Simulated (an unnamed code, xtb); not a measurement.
Molecule: CaF, net charge 1, singlet state. SMILES: [F][Ca+]

Atoms: Ca1, F2. Bonds: Ca1-F2.

Optimised bond lengths (Å) and angles (degrees) at several levels: GFN-FF with xtb; GFN1-xTB with xtb; GFN2-xTB with xtb; PBE0/def2-TZVP with the unnamed code; MP2/def2-TZVP with the unnamed code. The MP2 run froze the 10 lowest orbitals, so the Ca 3s and 3p semicore shells are uncorrelated, which tends to lengthen bonds to calcium.

```
coordinate  GFN-FF  GFN1-xTB  GFN2-xTB  PBE0/def2-TZVP  MP2/def2-TZVP
----------  ------  --------  --------  --------------  -------------
Ca1-F2       2.064     1.825     1.976           1.870          1.922
```
